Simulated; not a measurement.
Results of a calculation; reference values are marked as such.
Fl, configuration [Rn] 5f14 6d10 7s2 7p2 (a chosen configuration; the ground configuration is not known). Level of theory: Dirac Kohn-Sham, PBE, spin-unpolarised, spherical densities, finite nucleus; open shells fill j = l - 1/2 first; Fermi nuclear charge, rms radius 6.1 fm (estimated from 0.836 A^(1/3) + 0.57 fm) (a radial shooting solver on a logarithmic mesh with Libxc functionals).

Unscreened Slater integrals over Kohn-Sham orbitals (eV). Large and small components are both included. Empty in this configuration: 7p3/2.

\begin{tabular}{lr}
integral & value \\ \hline
F0(7p1/2,7p1/2) & 8.7499 \\
F0(7p1/2,6d5/2) & 10.525 \\
G3(7p1/2,6d5/2) & 2.3154 \\
F0(7p1/2,7s1/2) & 9.7036 \\
G1(7p1/2,7s1/2) & 6.2657 \\
F0(7p1/2,6d3/2) & 10.675 \\
G1(7p1/2,6d3/2) & 2.7376 \\
F0(7p1/2,7p3/2) & 6.6540 \\
G2(7p1/2,7p3/2) & 2.6632 \\
F0(6d5/2,6d5/2) & 15.224 \\
F2(6d5/2,6d5/2) & 8.0569 \\
F4(6d5/2,6d5/2) & 5.3962 \\
F0(6d5/2,7s1/2) & 12.495 \\
G2(6d5/2,7s1/2) & 4.4948 \\
F0(6d5/2,6d3/2) & 15.788 \\
F2(6d5/2,6d3/2) & 8.3419 \\
G2(6d5/2,6d3/2) & 8.2869 \\
G4(6d5/2,6d3/2) & 5.5661 \\
F0(6d5/2,7p3/2) & 7.2573 \\
F2(6d5/2,7p3/2) & 1.9564 \\
G1(6d5/2,7p3/2) & 0.80606 \\
G3(6d5/2,7p3/2) & 0.62332 \\
F0(7s1/2,7s1/2) & 11.092 \\
F0(7s1/2,6d3/2) & 12.759 \\
G2(7s1/2,6d3/2) & 3.9322 \\
F0(7s1/2,7p3/2) & 7.0136 \\
G1(7s1/2,7p3/2) & 2.4010 \\
F0(6d3/2,6d3/2) & 16.427 \\
F2(6d3/2,6d3/2) & 8.7407 \\
F0(6d3/2,7p3/2) & 7.3027 \\
F2(6d3/2,7p3/2) & 1.7885 \\
G1(6d3/2,7p3/2) & 0.57636 \\
G3(6d3/2,7p3/2) & 0.48029 \\
F0(7p3/2,7p3/2) & 5.6126 \\
F2(7p3/2,7p3/2) & 2.8623 \\
\end{tabular}

Cost: the run behind this needed 0.21 s of wall time on one thread (processor not recorded).
